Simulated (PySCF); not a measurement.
# NMR problem set

[PySCF 2.14.0 with density-fitted response routines: geometry from GFN2-xTB; shielding tensors at PBE0/pcSseg-1 (GIAO); single conformer; rapidly exchanging positions averaged; non-relativistic; no solvent model]

δ = σ(ref) − σ, references computed at the same level: TMS for ¹H, ¹³C. Splittings of carbon signals by F and P are missing where no couplings were computed. Where no couplings were computed, multiplicities follow the n + 1 count of equivalent neighbours, and m marks all less simple cases (inequivalent or close neighbours, rings, F or P nearby). Shifts are as computed. Against solution values, carbons near 30 ppm lie about +3 ppm off and those near 130 ppm about +5 ppm. Of 1211 compounds with measured shifts, 218 miss one by over three times the rms of a fit or turn the order of signals round; such compounds aren't used in these exercises.

(1) C7H12O2. ¹H NMR (400 MHz, computed): δ 6.78 (br s, 1H), 5.93 (br s, 1H), 5.86 (sept, 1H), 2.05 (s, 3H), 1.27 (d, 6H). ¹³C{¹H} NMR (computed): δ 171.1 (C), 144.5 (C), 135.6 (CH2), 66.8 (CH), 24.5 (CH3), 21.6 (CH3). What is it?

(2) C5H7F3. ¹H NMR (300 MHz, computed): δ 6.05 (m, 1H), 5.58 (m, 1H), 5.39 (m, 1H), 2.43 (m, 2H), 2.07 (m, 2H). ¹³C{¹H} NMR (computed): δ 145.1 (CH), 135.7 (C), 123.7 (CH2), 39.8 (CH2), 33.5 (CH2). Identify the compound.

## Answers

(1) SMILES C=C(C)C(=O)OC(C)C. The formula gives 2 degrees of unsaturation (no ring in the answer). 6 carbon signals for 7 carbons: some carbons are equivalent by symmetry or fast rotation. Carbon types of the structure: 2 × C, 1 × CH, 1 × CH2, 3 × CH3, which accounts for all hydrogens. δC 171.1: ester carbonyl carbon; lone-pair donation from the attached heteroatom keeps it upfield of a ketone carbonyl. δC 144.5: α carbon of a C=C–C=O unit; as expected for a trigonal carbon in a double bond. δC 135.6: β carbon of a C=C–C=O unit; conjugation with the carbonyl draws π density from the β position. δC 66.8: sp3 CH bonded to O; the inductive effect lowers its shielding.

The data come from this structure; uniqueness wasn't tested.

(2) `C=CCCC(F)(F)F`. Rings plus π bonds: 1 (no ring in the answer). 5 carbon signals for 5 carbons: no two carbons are equivalent. Carbon types of the structure: 1 × C, 1 × CH, 3 × CH2, which accounts for all hydrogens. δC 145.1: alkene CH; the olefinic region. δC 135.7: CF3 carbon; 3 electronegative neighbours deshield it. δC 123.7: terminal =CH2 carbon; the olefinic region. δH 6.05: hydrogen on an alkene CH; olefinic region.

This is the structure that produced the data.

Cost: of two timed runs behind this (PBE0/pcSseg-1 NMR shielding; inputs of 15 to 21 atoms), the shorter needed 36 s of wall time and the longer 37 s, on one thread (processor not recorded).
